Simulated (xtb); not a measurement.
xtb input (GFN1-xTB):

```bash
xtb mol.xyz --gfn 1 --sp --chrg -1 --uhf 0
```
mol.xyz:
```
17

C      2.34511856    -0.42170586    -0.48687500
C      1.64385616    -0.31529407     0.85498724
C      0.32019314    -0.07181899     0.86782079
C     -0.68022660     0.13160930    -0.26943835
C     -1.32603922     1.52110479    -0.19735863
C     -1.76861814    -0.94923654    -0.24983614
H      1.74922456    -0.28796447    -1.42268860
H      3.16394648     0.30901746    -0.53924766
H      2.83501348    -1.40134969    -0.57429745
H     -0.19683913     0.00596693     1.84031705
H     -0.15686972     0.05810829    -1.22769936
H     -2.08378978     1.67539524    -0.97825868
H     -1.81510679     1.65927250     0.77387811
H     -0.56636226     2.29972970    -0.29268399
H     -2.52674692    -0.79907505    -1.03122811
H     -1.32543283    -1.93841858    -0.38216476
H     -2.28274061    -0.94863425     0.71827406
```

End of the output:

```
         :::::::::::::::::::::::::::::::::::::::::::::::::::::
         ::                     SUMMARY                     ::
         :::::::::::::::::::::::::::::::::::::::::::::::::::::
         :: total energy             -18.739562233685 Eh    ::
         :: gradient norm              0.029857207607 Eh/a0 ::
         :: HOMO-LUMO gap              3.295079733777 eV    ::
         ::.................................................::
         :: SCC energy               -18.996543004960 Eh    ::
         :: -> electrostatic           0.116097682914 Eh    ::
         :: repulsion energy           0.263201081528 Eh    ::
         :: dispersion energy         -0.006220310253 Eh    ::
         :: halogen bond corr.         0.000000000000 Eh    ::
         :: add. restraining           0.000000000000 Eh    ::
         :: total charge              -1.000000000000 e     ::
         :::::::::::::::::::::::::::::::::::::::::::::::::::::

           -------------------------------------------------
          |                Property Printout                |
           -------------------------------------------------

    * Orbital Energies and Occupations

         #    Occupation            Energy/Eh            Energy/eV
      -------------------------------------------------------------
         1        2.0000           -0.4825333             -13.1304
       ...           ...                  ...                  ...
         6        2.0000           -0.3783692             -10.2960
         7        2.0000           -0.3600856              -9.7984
         8        2.0000           -0.3593228              -9.7777
         9        2.0000           -0.3506058              -9.5405
        10        2.0000           -0.3213442              -8.7442
        11        2.0000           -0.3111268              -8.4662
        12        2.0000           -0.3107885              -8.4570
        13        2.0000           -0.3023236              -8.2266
        14        2.0000           -0.2876268              -7.8267
        15        2.0000           -0.2759440              -7.5088
        16        2.0000           -0.2342721              -6.3749
        17        2.0000           -0.1667807              -4.5383
        18        2.0000           -0.1095803              -2.9818 (HOMO)
        19                          0.0115117               0.3132 (LUMO)
        20                          0.0276874               0.7534
        21                          0.0433241               1.1789
        22                          0.0629141               1.7120
        23                          0.0754660               2.0535
        24                          0.0872503               2.3742
        25                          0.1042402               2.8365
        26                          0.1069372               2.9099
        27                          0.1111935               3.0257
        28                          0.1416996               3.8558
        29                          0.1472783               4.0076
       ...                                ...                  ...
        46                          0.8124433              22.1077
      -------------------------------------------------------------
                  HL-Gap            0.1210920 Eh            3.2951 eV
             Fermi-level           -0.0490343 Eh           -1.3343 eV

  Mulliken/CM5 charges         n(s)   n(p)   n(d)
     1C    -0.02706 -0.16642   0.992  3.035  0.000
     2C    -0.47511 -0.48931   1.338  3.137  0.000
     3C    -0.08701 -0.14125   1.041  3.046  0.000
     4C    -0.00443 -0.07523   1.048  2.957  0.000
     5C    -0.08460 -0.23193   1.009  3.076  0.000
     6C    -0.08455 -0.23187   1.009  3.076  0.000
     7H    -0.04477  0.00423   1.045  0.000  0.000
     8H    -0.04920  0.00131   1.049  0.000  0.000
     9H    -0.04878  0.00173   1.049  0.000  0.000
    10H    -0.06949 -0.01464   1.069  0.000  0.000
    11H     0.00002  0.05963   1.000  0.000  0.000
    12H    -0.01832  0.03239   1.018  0.000  0.000
    13H    -0.00108  0.05079   1.001  0.000  0.000
    14H     0.00685  0.05867   0.993  0.000  0.000
    15H    -0.01836  0.03233   1.018  0.000  0.000
    16H     0.00701  0.05883   0.993  0.000  0.000
    17H    -0.00113  0.05075   1.001  0.000  0.000

Wiberg/Mayer (AO) data.
largest (>0.10) Wiberg bond orders for each atom

 ---------------------------------------------------------------------------
     #   Z sym  total        # sym  WBO       # sym  WBO       # sym  WBO
 ---------------------------------------------------------------------------
     1   6 C    3.971 --     2 C    1.019     8 H    0.978     9 H    0.978
                             7 H    0.959
     2   6 C    3.148 --     3 C    1.929     1 C    1.019
     3   6 C    3.937 --     2 C    1.929    10 H    0.966     4 C    0.952
     4   6 C    3.962 --     5 C    0.993     6 C    0.993    11 H    0.965
                             3 C    0.952
     5   6 C    3.991 --     4 C    0.993    13 H    0.987    14 H    0.987
                            12 H    0.987
     6   6 C    3.991 --     4 C    0.993    17 H    0.987    16 H    0.987
                            15 H    0.987
     7   1 H    1.009 --     1 C    0.959
     8   1 H    1.044 --     1 C    0.978
     9   1 H    1.044 --     1 C    0.978
    10   1 H    1.026 --     3 C    0.966
    11   1 H    1.019 --     4 C    0.965
    12   1 H    1.010 --     5 C    0.987
    13   1 H    1.015 --     5 C    0.987
    14   1 H    1.018 --     5 C    0.987
    15   1 H    1.010 --     6 C    0.987
    16   1 H    1.018 --     6 C    0.987
    17   1 H    1.015 --     6 C    0.987
 ---------------------------------------------------------------------------

Topologies differ in total number of bonds
Writing topology from bond orders to xtbtopo.mol

 dipole moment from electron density (au)
     X       Y       Z
  -2.2829   0.4436  -1.5816  total (Debye):    7.149

           -------------------------------------------------
          | TOTAL ENERGY              -18.739562233685 Eh   |
          | GRADIENT NORM               0.029857207607 Eh/α |
          | HOMO-LUMO GAP               3.295079733777 eV   |
           -------------------------------------------------

------------------------------------------------------------------------
------------------------------------------------------------------------
 total:
Note: The following floating-point exceptions are signalling: IEEE_DENORMAL
normal termination of xtb
 SCF:
```
